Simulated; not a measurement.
The numbers below are computed, except where a source is named.
All-electron atom: Hg8+ in [Xe] 4f14 5d4. Code: a radial shooting solver on a logarithmic mesh with Libxc functionals. Model: scalar-relativistic Kohn-Sham, exchange-only PBE, spin-polarised, spherical densities, point nucleus; open shells are filled with parallel spins first (spin-orbit coupling, left out, can overturn this in heavy ions).

Local quantities along the radius. ELF = 1/(1 + alpha^2) is the electron localisation function; alpha = (tau - tau_W)/tau_unif compares the Pauli kinetic energy density with that of the uniform gas (summed over spins); 4 pi r^2 rho is in e/bohr. tau is taken from the large components.

r (bohr)    ELF    alpha  4 pi r^2 rho
0.001115  0.999  0.02321         12.97
0.001487  0.999  0.02566         19.48
0.001983  0.999  0.02946         28.67
0.002645  0.999  0.03549         41.09
0.003556  0.998  0.04578         57.30
0.004743  0.996  0.06343         75.47
0.006326  0.991  0.09679         93.42
0.008437  0.973   0.1659         106.8
0.01125   0.906   0.3222         111.3
0.01501   0.687   0.6749         106.1
0.02002   0.395    1.238         98.93
0.0267    0.353    1.353         104.2
0.03561   0.573   0.8634         127.7
0.0475    0.739   0.5947         149.4
0.06386   0.633   0.7616         140.5
0.08517   0.362    1.328         118.3
0.1136    0.489    1.023         127.7
0.1515    0.715   0.6315         139.0
0.2021    0.496    1.008         101.0
0.2695    0.311    1.487         77.66
0.3595    0.672   0.6984         91.90
0.4794    0.653   0.7289         70.70
0.6395    0.356    1.345         35.36
0.8529    0.495    1.010         22.20
1.138     0.690   0.6704         13.42
1.529     0.462    1.080         4.365
2.04      0.097    3.052        0.6982
2.721     0.004    15.25       0.04465
3.629     0.000    182.7     0.0007705

On this mesh the ELF has minima near r = 0.023, 0.085, 0.23, 0.74 bohr, which separate the shells, and maxima near 0.047 (0.74), 0.15 (0.71), 0.42 (0.72), 1.1 (0.69).

Run time: the calculation behind this took 0.34 s of wall time on one thread (processor not recorded).
